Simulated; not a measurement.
Reaction (redistribution): `[F][Hf]([SeH])([SeH])[SeH]` + `OC(F)(F)[SiH3]` → `OC(F)([SiH3])[SeH]` + `[F][Hf]([F])([SeH])[SeH]`

Program: an electronic-structure code. Geometries: PBE0-D4/def2-TZVP. ΔE: electronic, gas phase. CBS: MP2 limit from def2 TZ/QZ plus the TZ coupled-cluster correction, frozen cores. DFT in def2-TZVPP. def2 core potentials past Kr. For Hf, Se outer-core shells are correlated without core-valence functions, which leaves a few kJ/mol of doubt a bond. Scalar relativity is left out up to krypton. One conformer a species, not always the lowest.

CCSD(T)/CBS gives -0.57 eV.

(1) Another level gave -0.63 eV. Which?
A. PBE-D4/def2-TZVPP
B. CCSD(T)/def2-TZVPP
C. HF/def2-TZVPP
D. ωB97M-V/def2-TZVPP

Largest T1 diagnostic among the species: 0.014.

Answers

(1) A. PBE-D4 -0.63, CCSD(T)/def2-TZVPP -0.53, ωB97M-V -0.57, HF/def2-TZVPP -0.36 eV.

From PBE to PBE0 (25 % exact exchange), in def2-TZVPP and without D4, ΔE moves by +0.11 eV. In def2-TZVPP, CCSD(T) changes the Hartree–Fock value by −0.17 eV (the triples alone add −0.01 eV) and MP2 changes it by −0.17 eV.

CCSD(T)/CBS has its own doubt, a few kJ/mol and more with outer-core shells, so smaller differences from it don't rank the levels.

Wall times of runs on species here: PBE0-D4/def2-TZVP vibrational analysis (2 runs), 2.3 to 2.7 min each. They ran on 2 to 4 threads of AMD EPYC 7R13 or virtual AMD Turin, plus one NVIDIA H100 GPU for one of the runs. Shared hosts and GPUs; development build.
